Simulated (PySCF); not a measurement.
Magnetic shielding above rings: a mixed set.

Probes without a nucleus sit at each ring's centroid and 1 Å off its mean plane on both sides; NICS is minus the shielding there, NICSzz its component along the normal. Level: GIAO PBE0/pcSseg-1 (PySCF, non-relativistic, gas phase) on the GFN2-xTB geometries, one conformer each. Atom numbers follow the mapped SMILES.

**Question.** Order these rings by mean NICS(1)zz, lowest (most negative) first (ppm).
A. ring P3–C5–C6–C7–C8–C9 in `[CH3:1][N:2]=[P:3]1([CH3:4])[CH:5]=[CH:6][CH2:7][CH:8]=[CH:9]1`
B. ring C3–C4–N5–C8–P9 in `[CH3:1][CH2:2][c:3]1[cH:4][n:5]([CH2:6][CH3:7])[cH:8][p:9]1`
C. ring C3–C4–P5–C6–C7 in `[CH2:1]=[CH:2][c:3]1[cH:4][p-:5][cH:6][c:7]1[CH2:8][CH3:9]` (charge -1)
D. ring N5–C6–C7–C8–C9 in `[CH2:1]=[CH:2]/[CH:3]=[P:4]\[N:5]1[CH2:6][CH2:7][CH2:8][CH2:9]1`
E. ring C2–C3–C4–N5–N6–N7 in `[F:1][c:2]1[cH:3][cH:4][n:5][n:6][n:7]1`
F. ring C3–P4–C5–C7–C8 in `[CH2:1]=[CH:2][c:3]1[p-:4][c:5]([CH3:6])[cH:7][c:8]1[CH3:9]` (charge -1)
G. ring C4–C5–N6–N7–N8 in `[CH3:1][CH:2]([CH3:3])[c:4]1[cH:5][n-:6][n:7][n:8]1` (charge -1)

**Answer.** G (-36.1), E (-28.0), B (-26.3), C (-25.2), F (-20.1), D (-4.4), A (-0.9).

| SMILES | ring | NICS(0) | NICS(1) | NICS(1)zz | HOMA | rms pucker (Å) | ring atoms with four or more neighbours |
| --- | --- | --- | --- | --- | --- | --- | --- |
| CC(C)c1c[n-]nn1 | 5-membered ring with 3 N; formal bonds all aromatic | -12.0 | -14.1 | -36.1 | 0.99 | 0.00 | 0 |
| Fc1ccnnn1 | 6-membered ring with 3 N; formal bonds all aromatic | -6.0 | -11.6 | -28.0 | 0.97 | 0.00 | 0 |
| CCc1cn(CC)cp1 | 5-membered ring with N and P; formal bonds all aromatic | -12.4 | -10.8 | -26.3 | 0.82 | 0.00 | 0 |
| C=Cc1c[p-]cc1CC | 5-membered ring with P; formal bonds all aromatic | -10.4 | -10.2 | -25.2 | 0.83 | 0.00 | 0 |
| C=Cc1[p-]c(C)cc1C | 5-membered ring with P; formal bonds all aromatic | -8.8 | -8.6 | -20.1 | 0.80 | 0.00 | 0 |
| C=C/C=P\N1CCCC1 | 5-membered ring with N; formal bonds all single | -7.2 | -3.6 | -4.4 | – | 0.17 | 4 |
| CN=P1(C)C=CCC=C1 | 6-membered ring with P; formal bonds 2 double, 4 single | -0.1 | -2.1 | -0.9 | – | 0.13 | 2 |

NICS(0) gives another order. The isotropic NICS(1) gives the same order. Over the 5 rings with a HOMA value its correlation coefficient with NICS(1)zz is -0.85. HOMA uses Krygowski's 1993 parameters; it is left out where a ring has a four-coordinate atom, a triple bond, no multiple bond or a kind of bond without parameters. NICS(1) and NICS(1)zz are means over the two faces.

Run times: 7 timed runs behind this (PBE0/pcSseg-1 NMR shielding; inputs of 9 to 21 atoms) took 9.4 s to 2.1 min of wall time each (median 42 s), on one thread of various Arm Neoverse and Intel Xeon processors (where recorded). Some hosts were shared, so the times are rough.
